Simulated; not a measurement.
Consider the formal exchange of groups at the Si–C bond: `N=C(O)[SiH3]` + `C=C(F)Cl` → `F/C(Cl)=C\[SiH3]` + `N=CO`.

Program: an electronic-structure code. Geometries: PBE0-D4/def2-TZVP. ΔE: electronic, gas phase. CCSD(T)/CBS adds triple-zeta CCSD(T) − MP2 to the extrapolated MP2 energy (def2 sets, frozen cores). This one scheme is used for every species. DFT in def2-TZVPP. B3LYP here is the variant with VWN-RPA as its local correlation; programs differ in this. One conformer a species, not always the lowest.

(1) Is it downhill or uphill in electronic energy at CCSD(T)/CBS, and by how much? (Estimate.)

(2) What do these levels give: PBE0-D4, ωB97X-V, PBE, B3LYP, MP2/def2-TZVPP, SCS-MP2/def2-TZVPP? (Best estimate.)

Largest T1 diagnostic among the species: 0.014.

## Answers

(1) Computed: Downhill: ΔE = -0.19 eV.

(2) Computed: PBE0-D4 -0.21, ωB97X-V -0.20, PBE -0.18, B3LYP -0.18, MP2/def2-TZVPP -0.24, SCS-MP2/def2-TZVPP -0.23 eV.

Wall-clock times of runs on species here: PBE0-D4/def2-TZVP vibrational analysis (3 runs), 23 to 73 s each. They ran on 2 threads of Arm Neoverse V2 or Intel Xeon 6975P-C (where recorded). Some shared hosts; development build.
